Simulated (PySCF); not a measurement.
Relativistic effects on the NMR shieldings of [WF(CO)5]- (SMILES [O+]#[C-]->[W-]([F])(<-[C-]#[O+])(<-[C-]#[O+])(<-[C-]#[O+])<-[C-]#[O+])

Geometry:
| atom | x (Å) | y (Å) | z (Å) |
| --- | --- | --- | --- |
| W1 | 0.006 | -0.008 | 0.389 |
| F2 | -0.015 | -0.025 | 2.448 |
| C3 | 0.023 | 0.003 | -1.599 |
| O4 | 0.032 | 0.007 | -2.767 |
| C5 | 2.063 | 0.005 | 0.281 |
| O6 | 3.202 | 0.012 | 0.097 |
| C7 | -2.048 | -0.020 | 0.249 |
| O8 | -3.185 | -0.026 | 0.055 |
| C9 | -0.003 | 2.050 | 0.313 |
| O10 | -0.006 | 3.194 | 0.169 |
| C11 | 0.020 | -2.066 | 0.288 |
| O12 | 0.028 | -3.208 | 0.126 |

Total charge -1.

Calculated values (PySCF 2.14.0): GIAO shieldings, PBE0/pcSseg-1 (x2c-TZVPall-2c with s functions decontracted on W), gas phase, Gaussian nuclear model, PBE0-D3(BJ)/def2-SVP geometry.

Equivalent atoms are averaged.

Isotropic shieldings, SFX2C-1e:
```tsv
atoms	σ (ppm)
W1	4156
F2	539.2
O4	-46.7
O6/O8/O10/O12	-54.4
C3	-30.8
C5/C7/C9/C11	-27.2
```

Problem. What does spin–orbit coupling add to each value?

Solution. 
```tsv
atoms	place against the nearest atom past Zn	spin change	σ, full (ppm)
W1	itself	+3517	7672
F2	bonded	+13.7	552.8
O4	2 bonds away	-2.5	-49.2
O6/O8/O10/O12	2 bonds away	-2.3	-56.8
C3	bonded	+9.2	-21.5
C5/C7/C9/C11	bonded	+2.4	-24.8
```

Spin change: spin–orbit X2C less spin-free X2C; at a heavy nucleus it also holds the spin-dependent field terms, which shield all compounds of the element alike (a few ppm at F already). Among H and C the largest spin change is at C3 (bonded): shielded by 9.2 ppm, so its chemical shift falls against a spin-free estimate.

Problem. How much does spin–orbit coupling lower the total energy, and what happens to the HOMO–LUMO gap?

Solution. With screened-nuclear spin–orbit coupling the energy falls by 323.3 eV, nearly all of it in the cores of the heavy atoms; the gap goes from 3.86 to 3.78 eV.

Timing: of two timed runs behind this (inputs of 12 atoms), the shorter took 3.6 min of wall time and the longer 15 min, on one thread of Arm Neoverse V2. The hosts were shared, so the times are rough.
